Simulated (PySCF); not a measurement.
bifluoride (F2H), SMILES F.[F-] (of its parts, which are bonded in the computed structure), charge -1, multiplicity 1. Geometry optimised at PBE-D3(BJ)/def2-TZVPD.

Method: PySCF with PBE-D3(BJ)/def2-TZVPD.

Harmonic wavenumbers (cm⁻¹): 598, 1245, 1245, 1455. Rotational constants (GHz): 9.880 (linear); symmetry number 2.

Problem. Work out the zero-point energy and the ideal-gas rigid-rotor harmonic-oscillator thermochemistry at 298.15 K and 1 atm.

Solution. ZPE = ½ Σ hcν = ½ × 4542 cm⁻¹ = 6.49 kcal/mol. H − E(el) = 8.69 kcal/mol. Entropy in cal/(mol K): translation 36.91, rotation 13.41, vibration 0.54, total 50.86. G − E(el) = -6.48 kcal/mol. Cp = 8.43 cal/(mol K).
